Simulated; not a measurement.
Species: neutral rutherfordium. Configuration: [Rn] 5f14 6d2 7s2.

Method: Dirac Kohn-Sham, PBE, spin-unpolarised, spherical densities, point nucleus; open shells fill j = l - 1/2 first; computed with a radial shooting solver on a logarithmic mesh with Libxc functionals.

Energy parts (hartree):
part                        energy
total                  -38778.9860
kinetic                 52042.8576
electron-nucleus      -104373.8684
Hartree                 14158.9346
exchange-correlation     -606.9097

Orbitals (lengths in bohr, moments of r in powers of bohr; <r^-3> diverges for s and p1/2):
| orbital | occ. | eigenvalue (hartree) | <r^2> | <r^-3> | <1/r> | small-component weight |
|---|---|---|---|---|---|---|
| 1s1/2 | 2 | -5798.472 | 0.0001798 | - | 158.3 | 1.72e-01 |
| 2s1/2 | 2 | -1137.510 | 0.002595 | - | 41.24 | 4.17e-02 |
| 2p1/2 | 2 | -1099.897 | 0.001733 | - | 40.98 | 4.18e-02 |
| 2p3/2 | 4 | -834.9152 | 0.002888 | 55700 | 26.31 | 3.32e-02 |
| 3s1/2 | 2 | -297.8368 | 0.01696 | - | 14.67 | 1.45e-02 |
| 3p1/2 | 2 | -280.9778 | 0.01505 | - | 14.52 | 1.45e-02 |
| 3p3/2 | 4 | -217.9769 | 0.02106 | 14600 | 10.61 | 1.19e-02 |
| 3d3/2 | 4 | -193.1007 | 0.01555 | 2630 | 10.51 | 1.18e-02 |
| 3d5/2 | 6 | -181.4378 | 0.01710 | 1863 | 9.847 | 1.12e-02 |
| 4s1/2 | 2 | -81.12883 | 0.07693 | - | 6.267 | 5.51e-03 |
| 4p1/2 | 2 | -73.31667 | 0.07566 | - | 6.135 | 5.40e-03 |
| 4p3/2 | 4 | -55.91454 | 0.1007 | 4121 | 4.802 | 4.42e-03 |
| 4d3/2 | 4 | -44.09884 | 0.09712 | 715.3 | 4.632 | 4.20e-03 |
| 4d5/2 | 6 | -41.09848 | 0.1045 | 490.4 | 4.396 | 3.98e-03 |
| 4f5/2 | 6 | -25.53369 | 0.09259 | 129.6 | 4.168 | 3.63e-03 |
| 4f7/2 | 8 | -24.68122 | 0.09595 | 119.0 | 4.079 | 3.54e-03 |
| 5s1/2 | 2 | -19.18872 | 0.3084 | - | 2.860 | 1.97e-03 |
| 5p1/2 | 2 | -15.90696 | 0.3265 | - | 2.738 | 1.86e-03 |
| 5p3/2 | 4 | -11.24541 | 0.4350 | 1095 | 2.222 | 1.47e-03 |
| 5d3/2 | 4 | -6.57281 | 0.5147 | 165.6 | 2.006 | 1.24e-03 |
| 5d5/2 | 6 | -5.89443 | 0.5577 | 111.0 | 1.909 | 1.16e-03 |
| 6s1/2 | 2 | -2.80920 | 1.459 | - | 1.196 | 4.94e-04 |
| 6p1/2 | 2 | -1.79647 | 1.792 | - | 1.067 | 4.01e-04 |
| 6p3/2 | 4 | -1.04684 | 2.696 | 159.8 | 0.8385 | 2.65e-04 |
| 5f5/2 | 6 | -0.66738 | 1.045 | 17.48 | 1.426 | 6.90e-04 |
| 5f7/2 | 8 | -0.55797 | 1.121 | 15.52 | 1.381 | 6.55e-04 |
| 7s1/2 | 2 | -0.20797 | 12.44 | - | 0.3812 | 5.25e-05 |
| 6d3/2 | 2 | -0.08767 | 9.181 | 8.272 | 0.4886 | 8.62e-05 |
| 6d5/2 | 0 | -0.05711 | 12.05 | 4.566 | 0.4339 | 6.73e-05 |

The highest occupied level is 6d3/2 at -2.386 eV. The density falls to 0.001 e/bohr^3 at r = 4.96 bohr. Summed over all electrons, <r^2> = 87.57 bohr^2, which gives a Langevin (diamagnetic) susceptibility term of -69.4 x 10^-6 cm^3/mol.

Cost: the calculation behind this took 4.2 s of wall time on one thread (processor not recorded).
